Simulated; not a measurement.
The numbers below are computed, except where a source is named.
Species: the radium ion Ra79+. Configuration: [He] 2s2 2p5.

Level of theory: scalar-relativistic Kohn-Sham, exchange-only LDA, spin-polarised, spherical densities, point nucleus; open shells are filled with parallel spins first (spin-orbit coupling, left out, can overturn this in heavy ions) (a radial shooting solver on a logarithmic mesh with Libxc functionals).

Energy parts (hartree):
part                   energy
total             -15451.5733
kinetic            18929.5621
electron-nucleus  -35075.6296
Hartree              837.1350
exchange            -142.6407

Orbitals (lengths in bohr, moments of r in powers of bohr; r(90%) holds 90 % of the orbital's charge):
orbital  occ.  eigenvalue (hartree)  r(90%)
1s up       1             -4137.668  0.0268
1s down     1             -4136.885  0.0268
2s up       1             -990.3694  0.0934
2s down     1             -989.2567  0.0935
2p up       3             -882.0676  0.0896
2p down     2             -880.8016  0.0897

The highest occupied level is 2p down at -23968 eV. Spin moment in Bohr magnetons: 1.

Cost: the run behind this took 0.08 s on one thread (processor not recorded).
